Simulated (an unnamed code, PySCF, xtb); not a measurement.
Reaction R1 → P1 + P2, each structure at its B3LYP-D3(BJ)/def2-TZVP stationary point, reached from a drawn start (curvature not checked).
R1, Cl4H3NSi (SMILES Cl[Si](Cl)(Cl)Cl.N) (charge 0, multiplicity 1):
```xyz
9

Si     0.000     0.000    -1.584
N      0.000     0.000     1.763
H      0.412     0.850     2.131
H     -0.941    -0.068     2.133
H      0.530    -0.781     2.132
Cl     0.000     0.000    -3.629
Cl     1.936     0.146    -0.982
Cl    -1.095     1.604    -0.982
Cl    -0.842    -1.750    -0.982
```
P1: Cl3H2NSi (SMILES N[Si](Cl)(Cl)Cl), charge 0, multiplicity 1.
P2, HCl (SMILES Cl) (charge 0, multiplicity 1):
```tsv
atom	x (Å)	y (Å)	z (Å)
Cl	0.0000	0.0000	0.6410
H	0.0000	0.0000	-0.6410
```

P less R. No zero-point or thermal terms. One arrangement of each flexible species, with no search for the lowest. No counterpoise correction.

Correlated levels freeze the cores. CBS: X⁻³ extrapolation of the correlation energy, Hartree–Fock from the larger set.

The values were computed with the unnamed code (Gaussian orbitals); PySCF for the D3/D4 terms; xtb for the GFN methods. Each number belongs to the level named beside it.

The comparison value is 32.6 kJ/mol (MP2/CBS(aug-cc-pV(T+d)Z, aug-cc-pV(Q+d)Z) + ΔCCSD(T)/aug-cc-pV(D+d)Z). It is a level with limits of its own, not the exact answer.

Task: Order these levels by how close they come to the comparison value for the reaction energy, closest first: GFN2-xTB, BLYP/def2-TZVPPD, BHLYP-D3(BJ)/def2-TZVPPD, revPBE/def2-TZVPPD, PBE-D4/def2-TZVPPD. Give each level's value less the comparison value.

Result: BHLYP-D3(BJ)/def2-TZVPPD (-2.3 kJ/mol), PBE-D4/def2-TZVPPD (6.1 kJ/mol), revPBE/def2-TZVPPD (-9.9 kJ/mol), GFN2-xTB (-12.2 kJ/mol), BLYP/def2-TZVPPD (-14.9 kJ/mol)

The unnamed code is a first-principles code.
